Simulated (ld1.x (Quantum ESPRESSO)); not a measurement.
**Plane-wave convergence, TM potential for Ra**

ld1.x (Quantum ESPRESSO) 7.5 input, shortened:

```
&input
   title='Ra', zed=88., rel=2, dft='PBESOL', iswitch=3,
   config='[Rn] 6d0 7s2 7p0', rel_dist='average'
 /
 &inputp
   pseudotype=2, tm=.true., lloc=0,
   nlcc=.true., rcore=2.40
 /
3
6P  2  1   6.00   0.00  2.75  2.75  0.0
6D  3  2   0.00   0.00  4.20  4.20  0.0
7S  1  0   2.00   0.00  4.20  4.20  0.0
 &test
   configts(1)='6p6 6d0 7s2 7p0'
 /
```

Open shells are filled in proportion to 2j + 1 (rel_dist='average').

The pseudo-atom Hamiltonian at the reference potential is diagonalised in spherical Bessel functions j_l(qr) that vanish at 20 bohr, with q² up to the cutoff. All-electron valence levels (Ry): 6p1/2 -1.5261, 7p1/2 -0.0945, 6p3/2 -1.1106, 7p3/2 -0.0658, 6d3/2 -0.1080, 6d5/2 -0.0906, 7s -0.2430.

Question: How do the lowest levels (Ry) of each channel move with the cutoff, and are there ghosts?

Answer:

| cutoff (Ry) | p1/2 #1 | p1/2 #2 | p1/2 #3 | p3/2 #1 | p3/2 #2 | p3/2 #3 | d3/2 #1 | d3/2 #2 | d5/2 #1 | s #1 | f #1 | f #2 | Σ f·Δε (mRy) |
| --- | --- | --- | --- | --- | --- | --- | --- | --- | --- | --- | --- | --- | --- |
| 8 | -1.5210 | -0.0720 | 0.0548 | -1.0967 | -0.0549 | 0.0629 | -0.1078 | 0.0493 | -0.0905 | -0.2429 | 0.0863 | 0.1931 | 66.0 |
| 12 | -1.5226 | -0.0720 | 0.0548 | -1.1065 | -0.0553 | 0.0627 | -0.1079 | 0.0493 | -0.0906 | -0.2430 | 0.0863 | 0.1931 | 23.3 |
| 15 | -1.5252 | -0.0721 | 0.0548 | -1.1099 | -0.0553 | 0.0627 | -0.1079 | 0.0493 | -0.0906 | -0.2430 | 0.0863 | 0.1931 | 4.5 |
| 21 | -1.5260 | -0.0721 | 0.0548 | -1.1102 | -0.0553 | 0.0627 | -0.1079 | 0.0493 | -0.0906 | -0.2430 | 0.0863 | 0.1931 | 1.7 |
| 25 | -1.5260 | -0.0721 | 0.0548 | -1.1104 | -0.0553 | 0.0627 | -0.1079 | 0.0493 | -0.0906 | -0.2430 | 0.0863 | 0.1931 | 0.8 |
| 35 | -1.5261 | -0.0721 | 0.0548 | -1.1106 | -0.0554 | 0.0627 | -0.1079 | 0.0493 | -0.0906 | -0.2430 | 0.0863 | 0.1931 | 0.0 |
| 400 | -1.5261 | -0.0721 | 0.0548 | -1.1106 | -0.0554 | 0.0627 | -0.1079 | 0.0493 | -0.0906 | -0.2430 | 0.0863 | 0.1931 | 0.0 |

Result: no extra level below or beside the all-electron valence levels (p1/2, p3/2, d3/2, d5/2, s, f tested); 10 mRy is reached at 15 Ry and 1 mRy at 25 Ry.

Its largest configuration-test error is -528 meV.

Cost: the run behind this took 2.5 s on one thread (processor not recorded).
